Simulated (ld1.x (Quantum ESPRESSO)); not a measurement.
**Logarithmic derivatives: Cr (Z = 24), ultrasoft**

chromium (Cr), ultrasoft, made with ld1.x (Quantum ESPRESSO) 7.5 (LDA (PZ), scalar-relativistic). Core [Ar], reference 3d5 4s1 4p0. Waves: 4s (bound): rcut 2.10, rcutus 2.45 bohr; 4s channel at 0.05 Ry: rcut 2.10, rcutus 2.45 bohr; 4p (bound, empty): rcut 3.65, rcutus 4.45 bohr; 4p channel at 0.4 Ry: rcut 3.65, rcutus 4.45 bohr; 3d (bound): rcut 1.25, rcutus 1.65 bohr; 3d channel at 2.85 Ry: rcut 1.25, rcutus 1.65 bohr. Local part: all-electron potential smoothed inside 1.65 bohr (lloc = -2). Core correction: none. Augmentation charge: PSQ, radius 1.35 bohr.

The phase is arctan(r·u′/u) with u = r·R(r), unwrapped; energies in Ry, scanned from -2 to 5 Ry. A pole is an energy at which the radial function vanishes at the test radius. The pseudo phase is shifted by a multiple of π to meet the all-electron one at the reference energy, and phase errors are pseudo minus all-electron; the curves can meet again beyond the range given. Levels narrower than the energy grid can be missing from the lists of poles.

```tsv
channel	radius (bohr)	reference energy (Ry)	poles, all-electron	poles, pseudo	unbroken range about the reference energy with phases within 0.05 rad	phase error 1 Ry above the reference energy (rad)
s	4.85	-0.31	-0.14, 1.76, 4.81	-0.14, 1.73, 2.37, 4.98	below 2.1	-0.003
p	4.85	-0.08	0.27, 2.23	0.27, 2.17, 4.18	below 1.0	-0.020
d	4.85	-0.23	-0.21, 1.03, 3.13	-0.21, 1.03, 3.13	the whole range	+0.000
```

Phases in the s channel:

| E (Ry) | all-electron | pseudo |
| --- | --- | --- |
| -2.00 | 1.414 | 1.414 |
| -1.52 | 1.385 | 1.385 |
| -1.04 | 1.329 | 1.329 |
| -0.56 | 1.080 | 1.080 |
| -0.08 | -1.636 | -1.636 |
| 0.40 | -2.019 | -2.019 |
| 0.88 | -4.199 | -4.201 |
| 1.36 | -4.619 | -4.621 |
| 1.84 | -4.728 | -4.735 |
| 2.32 | -4.815 | -7.757 |
| 2.80 | -5.012 | -8.051 |
| 3.28 | -7.165 | -9.381 |
| 3.76 | -7.706 | -10.796 |
| 4.24 | -7.799 | -10.921 |
| 4.72 | -7.846 | -10.974 |

Run time: the calculation behind this took 2.5 s of wall time on one thread (processor not recorded).
